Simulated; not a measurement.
# Molecular dynamics of C$_{3}$H$_{5}$AlClF

The input (input.yaml):

```yaml
crystal:
  periodic: [false, false, false]
  atoms:
    - { symbol: C, position_ang: [-0.641566, -0.816977, 0.997418] }
    - { symbol: C, position_ang: [0.019779, 0.100307, -0.048385] }
    - { symbol: Al, position_ang: [1.327049, -0.538105, -1.282855] }
    - { symbol: C, position_ang: [-0.345485, 1.41144, -0.0915] }
    - { symbol: F, position_ang: [0.133187, 2.356078, -0.947586] }
    - { symbol: Cl, position_ang: [-1.603126, 2.158236, 1.056317] }
    - { symbol: H, position_ang: [-0.198508, -1.830925, 0.971787] }
    - { symbol: H, position_ang: [-1.731389, -0.91587, 0.813726] }
    - { symbol: H, position_ang: [-0.522055, -0.412872, 2.023277] }
    - { symbol: H, position_ang: [1.91926, 0.428169, -2.280827] }
    - { symbol: H, position_ang: [1.708356, -1.99648, -1.190772] }
basis:
  gaussian: { orbitals: STO-3G }
hamiltonian:
  xc: pbe
  dispersion: d4
md:
  timestep: 0.5
  n_steps: 72
  ensemble: nve
  temperature: 300.0
  initial_velocities: maxwell_boltzmann
  seed: 354964
scf:
  lower_state_search: "off"
```

Launched with:

```bash
$ dft run input.yaml --threads 1 --pin off --max-ram 2048MiB --backend cpu --events-out ev --progress --plain --runs-dir out
```

It starts from a relaxed structure.

Output, in part (step lines, the closing report, with atoms numbered from 0):

```
md step     0: t =     0.00 fs  T =   300.0 K  F+E_penalty+E_count = -24718.77436964 eV  E_kin = 0.349002 eV  conserved = -24718.42536764 eV  (15 SCF iters)
[... lines left out ...]
Total energy: -24718.52786075 eV, -908.3891440628 hartree
Atom 0 at    -0.696268    -0.707441     1.038049 Å, force    -0.271047     1.452956     1.183603 eV/Å
Atom 1 at    -0.011476     0.085342    -0.089541 Å, force    -0.239037     0.805752    -0.329937 eV/Å
Atom 2 at     1.343690    -0.562750    -1.278586 Å, force     0.119063     1.593534    -0.116557 eV/Å
Atom 3 at    -0.344120     1.414681    -0.153630 Å, force    -0.049803    -0.086447     0.332692 eV/Å
Atom 4 at     0.122692     2.420218    -0.948110 Å, force    -0.002361    -0.487533    -0.021021 eV/Å
Atom 5 at    -1.582628     2.090526     1.063556 Å, force    -0.092588     0.381796    -0.047987 eV/Å
Atom 6 at    -0.467466    -1.750994     0.893158 Å, force     0.193819    -1.226220     0.416023 eV/Å
Atom 7 at    -1.805122    -0.571763     1.143809 Å, force     0.397639    -0.101587    -0.779032 eV/Å
Atom 8 at    -0.349587    -0.305399     2.048994 Å, force     0.173399    -0.856639    -0.927905 eV/Å
Atom 9 at     2.025552     0.521084    -2.141571 Å, force    -0.367008    -0.535585     0.264226 eV/Å
Atom 10 at     1.811736    -1.954329    -1.219613 Å, force     0.137924    -0.940027     0.025893 eV/Å
Dipole moment:     0.294729    -0.326214    -0.298790 e Å
```

The steps, from the saved trajectory:

| time (fs) | T (K) | potential energy less start (eV) | conserved less start (meV/atom) |
| --- | --- | --- | --- |
| 0.0 | 300 | 0.000 | 0.00 |
| 1.0 | 268 | 0.037 | 0.07 |
| 2.0 | 206 | 0.111 | 0.17 |
| 3.0 | 165 | 0.159 | 0.20 |
| 4.0 | 164 | 0.160 | 0.16 |
| 5.0 | 181 | 0.139 | 0.09 |
| 6.0 | 182 | 0.138 | 0.08 |
| 7.0 | 165 | 0.159 | 0.15 |
| 8.0 | 165 | 0.158 | 0.17 |
| 9.0 | 190 | 0.129 | 0.09 |
| 10.0 | 199 | 0.118 | 0.06 |
| 11.0 | 178 | 0.143 | 0.12 |
| 12.0 | 152 | 0.174 | 0.16 |
| 13.0 | 144 | 0.184 | 0.15 |
| 14.0 | 148 | 0.178 | 0.11 |
| 15.0 | 143 | 0.183 | 0.08 |
| 16.0 | 117 | 0.215 | 0.12 |
| 17.0 | 94 | 0.242 | 0.20 |
| 18.0 | 117 | 0.215 | 0.18 |
| 19.0 | 170 | 0.152 | 0.06 |
| 20.0 | 193 | 0.125 | 0.03 |
| 21.0 | 165 | 0.158 | 0.09 |
| 22.0 | 118 | 0.213 | 0.16 |
| 23.0 | 90 | 0.246 | 0.18 |
| 24.0 | 92 | 0.243 | 0.15 |
| 25.0 | 109 | 0.224 | 0.10 |
| 26.0 | 116 | 0.215 | 0.10 |
| 27.0 | 118 | 0.213 | 0.16 |
| 28.0 | 138 | 0.190 | 0.14 |
| 29.0 | 167 | 0.156 | 0.07 |
| 30.0 | 169 | 0.153 | 0.08 |
| 31.0 | 150 | 0.176 | 0.14 |
| 32.0 | 136 | 0.192 | 0.15 |
| 33.0 | 139 | 0.189 | 0.12 |
| 34.0 | 141 | 0.186 | 0.09 |
| 35.0 | 124 | 0.206 | 0.08 |
| 36.0 | 89 | 0.247 | 0.15 |

The run went to its last step. The conserved energy stayed within 0.21 meV per atom of its start (net change 0.15 meV per atom), so the integration is sound. A run of 0.036 ps of so small a system gives no equilibrium averages. Limits of this set-up: minimal basis.

The same pairs are bonded in the first frame and the last. Pairs count as bonded within 1.25 times the sum of covalent radii (0.12 Å more for H–H).

Last frame:

```xyz
11
Properties=species:S:1:pos:R:3
C -0.696 -0.707 1.038
C -0.011 0.085 -0.089
Al 1.344 -0.563 -1.279
C -0.344 1.415 -0.154
F 0.123 2.420 -0.948
Cl -1.583 2.091 1.064
H -0.468 -1.751 0.893
H -1.805 -0.572 1.144
H -0.350 -0.305 2.049
H 2.026 0.521 -2.142
H 1.812 -1.954 -1.220
```

The run took 7.3 min on 1 CPU thread of a shared host.
